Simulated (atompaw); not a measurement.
# Pseudopotential generation for dysprosium (Dy): PAW (atompaw), LDA (PW92), scalar-relativistic.

The input file (atompaw 4.2.0.5):

```
Dy 66
LDA-PW scalarrelativistic loggrid 2001 logderivrange -2 5 176
6 6 5 4 0 0
6 1 0
5 2 0
4 3 10
0 0 0
c
c
c
c
c
v
c
c
c
c
v
c
c
v
v
3
3.00 2.40 2.80 2.75
y
4.8
n
y
2.6
n
y
0.65
n
y
0.4
n
custom polynom vanderbiltortho besselshape
4 0 vpsmatchnc
3.00
3.00
3.00
3.00
3.00
3.00
1.25
1.25
PWSCFOUT
UPFDX 0.0125d0 UPFXMIN -7.d0 UPFZMESH 66.d0
END
```

Command:

```bash
atompaw < Dy.input > Dy.log
```

Output (summary file):

```
[... start of the log left out ...]
         rc =    3.0018924647753131
        irc =         1517
   rc_shape =    2.4161931902162501
    rc_vloc =    2.8050323718509307
    rc_core =    2.7672373984851046
   Vloc: VPS match (norm-conservation) with l= 4;e=   0.0000E+00
   Projector type: polynomial pseudization + Vanderbilt ortho.
   Bessel compensation charge shape zeroed at   2.4162E+00

 Number of basis functions     8
 No.   n  nodes  l      Energy         Cp coeff         Occ
  1    6    5    0   -0.2863791E+00  0.1008094E+02  0.2000000E+01
  2  999    6    0    0.4800000E+01  0.2059749E-01  0.0000000E+00
  3    6    4    1   -0.8879560E-01  0.6845057E+02  0.0000000E+00
  4  999    5    1    0.2600000E+01  0.6380302E-01  0.0000000E+00
  5    5    2    2   -0.9814240E-01 -0.1551429E+01  0.0000000E+00
  6  999    3    2    0.6500000E+00  0.2687395E-03  0.0000000E+00
  7    4    0    3   -0.2442906E+00  0.1448614E+03  0.1000000E+02
  8  999    1    3    0.4000000E+00  0.6748252E+03  0.0000000E+00

 Eigenvalues of overlap operator (in the basis of projectors):
    1       -3.26367690E-03
    2        2.20730584E-03
    3        1.28747386E-01
    4        4.25690113E+00
    5        4.82357214E+01
    6        4.77555039E+02
    7        1.44897562E+03
    8        1.33809369E+04

The overlap operator has at least one negative eigenvalue!
It might be not positive definite...
Program is stopping.
This probably means that your projectors are too similar
or that your PAW basis is incomplete.
Advice: try to change your input parameters (f.i. : reference energies).
```

The run stopped because the overlap operator built from these waves and projectors is not positive definite.

The run took about 2.5 min on one core of a shared server CPU.
